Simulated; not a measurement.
Reactions of C3H5ClO, SMILES `CC=C(O)Cl`.

Calculated with an electronic-structure code (gas phase, PBE0-D4/def2-TZVP geometries, no zero-point term in ΔE). CCSD(T)/CBS is the MP2 limit (def2-TZVPP, def2-QZVPP) plus CCSD(T) − MP2 in def2-TZVPP, frozen cores. This one scheme is used for every species. Double bonds are as drawn, so ΔE can hold a change between cis and trans. DFT in def2-TZVPP. For Ge, Se outer-core shells are correlated without core-valence functions, which leaves a few kJ/mol of doubt a bond. Scalar relativity is left out up to krypton. Each species was taken in one conformer, which may not be the lowest.

```csv
reaction,CCSD(T)/CBS(def2) (kJ/mol)
`C/C=C(\O)Cl` + NH₃ → `C/C=C(\N)Cl` + H₂O,-16
`C/C=C(\O)Cl` → `CO/C=C/Cl`,70
`C/C=C(\O)Cl` + CH₃SH → `CCS` + `C=C(O)Cl`,?
`C/C=C(\O)Cl` + `[OH][GeH2][SeH]` → `C[O][GeH2][SeH]` + `C=C(O)Cl`,67
```

**Question.** Fill in the missing values. (An estimate is asked.)

**Answer.** The program gave: `C/C=C(\O)Cl` + CH₃SH → `CCS` + `C=C(O)Cl`: +8.5 kJ/mol.

Largest T1 diagnostic: 0.012, for `CO/C=C/Cl`.

Wall times of runs on species here (3 to 11 atoms): PBE0-D4/def2-TZVPP single point (10 runs), 0.2 to 7 s each; PBE0-D4/def2-TZVP vibrational analysis (6 runs), 0.8 s to 2.4 min each. They ran on 2 to 4 threads of various AMD EPYC, Arm Neoverse and Intel Xeon processors (where recorded). Some hosts were shared, and the program was a development build.
